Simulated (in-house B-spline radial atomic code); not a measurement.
Ionisation energies with and without relativity, with size and susceptibility from the Dirac run. Dirac energy differences include first-order Breit, QED and recoil terms. NIST's values go from ground level to ground level; the uncertainty of those that are theory runs from under 0.1 % in few-electron ions to several per cent in heavy many-electron ones. Computed with a B-spline radial code for spherical atoms: non-relativistic Hartree-Fock and Dirac-Hartree-Fock, averages of the configuration (point nuclei without relativity, finite nuclei with it).

For ions that NIST doesn't list, the configuration is carried over from the isoelectronic series.

| ion | configuration | configuration after | ionisation non-relativistic (eV) | ionisation Dirac Breit and QED (eV) | tabulated value (eV) | tabulated kind | radius at density 0.001 (bohr) | diamagnetic susceptibility (10⁻⁶ cm³/mol) |
| --- | --- | --- | --- | --- | --- | --- | --- | --- |
| F3+ | [He] 2s2 2p2 | [He] 2s2 2p1 | 85.18 | 85.17 | 87.175 | semi-empirical | 2.236 | -2.8289 |
| P3+ | [Ne] 3s2 | [Ne] 3s1 | 49.69 | 49.80 | 51.44387 | measured | 3.102 | -7.053 |
| S3+ | [Ne] 3s2 3p1 | [Ne] 3s2 | 46.47 | 46.46 | 47.222 | semi-empirical | 3.116 | -8.3932 |
| Cu3+ | [Ar] 3d8 | [Ar] 3d7 | 57.49 | 57.09 | 57.38 | semi-empirical | 2.582 | -9.9924 |
| Gd3+ | [Xe] 4f7 | [Xe] 4f6 | 44.45 | 39.68 | 44.44 | semi-empirical | 3.241 | -27.799 |
| Er3+ | [Xe] 4f11 | [Xe] 4f10 | 46.86 | 41.27 | 42.42 | semi-empirical | 3.118 | -26.137 |
| Pt3+ | [Xe] 4f14 5d7 | [Xe] 4f14 5d6 | 45.46 | 44.08 | 43 | tabulated theory | 3.304 | -29.516 |
| Ra3+ | [Xe] 4f14 5d10 6s2 6p5 | [Xe] 4f14 5d10 6s2 6p4 | 42.68 | 43.88 | 41 | tabulated theory | 3.748 | -40.75 |
| Am3+ | [Rn] 5f6 | [Rn] 5f5 | 41.73 | 33.80 | 36.8 | semi-empirical | 3.479 | -40.125 |
| Bk3+ | [Rn] 5f8 | [Rn] 5f7 | 44.94 | 36.25 | 36 | semi-empirical | 3.403 | -39.245 |
| Fl3+ | [Rn] 5f14 6d10 7s1 | [Rn] 5f14 6d9 7s1 | 53.76 | 49.34 | - | - | 3.498 | -44.161 |

Time and hardware: 44 timed runs behind this took 0.02 to 2.3 s of wall time each (median 0.44 s), on one thread (processor not recorded).
